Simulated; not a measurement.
Species: Nb2+. Configuration: [Kr] 4d3.

All-electron calculation, scalar-relativistic Kohn-Sham, TASK exchange with Perdew-Wang LDA correlation, spin-polarised, spherical densities, finite nucleus; open shells are filled with parallel spins first (spin-orbit coupling, left out, can overturn this in heavy ions); meta-GGA in the generalised Kohn-Sham scheme; Fermi nuclear charge, rms radius 4.324 fm. Program: a radial shooting solver on a logarithmic mesh with Libxc functionals.

Energy parts (hartree):
part                       energy
total                 -3818.50672
kinetic                3930.83727
electron-nucleus      -9175.59127
Hartree                1543.99765
exchange-correlation   -117.75037

Orbitals (lengths in bohr, moments of r in powers of bohr):
orbital,occ.,eigenvalue (hartree),<r^4>
1s up,1,-693.4493,8.038e-06
1s down,1,-693.4508,8.038e-06
2s up,1,-98.13253,0.001505
2s down,1,-98.11463,0.001504
2p up,3,-87.65260,0.001079
2p down,3,-87.63992,0.001079
3s up,1,-17.12690,0.07920
3s down,1,-17.12038,0.07926
3p up,3,-13.67324,0.08822
3p down,3,-13.66549,0.08820
3d up,5,-8.00689,0.1009
3d down,5,-7.99200,0.1005
4s up,1,-2.91456,3.704
4s down,1,-2.82603,3.522
4p up,3,-2.00496,6.050
4p down,3,-1.89772,5.595
4d up,3,-0.72699,25.47

The highest occupied level is 4d up at -19.782 eV. Summed over all electrons, <r^2> = 30.18 bohr^2, which gives a Langevin (diamagnetic) susceptibility term of -23.9 x 10^-6 cm^3/mol. The density falls to 0.001 e/bohr^3 at r = 3.53 bohr. The spin density at the nucleus is -3.850 e/bohr^3 (1s 0.104, 2s -0.865, 3s 0.775, 4s -3.865). The electron density at the nucleus is 8.412e+04 e/bohr^3 (large components only). For comparison, the ionisation energy in NIST's Atomic Spectra Database is 25.040 eV (semi-empirical). In exact Kohn-Sham theory the highest level is minus the ionisation energy, but local and semilocal functionals leave it too shallow, through self-interaction and a potential that decays too fast; potentials with the right tail come closer. Spin moment in Bohr magnetons: 3.

Empty levels of this run are not shown, since the potential may be unsettled where no density lies.

Time and hardware: the run behind this took 0.29 s (wall time) on one thread (processor not recorded).
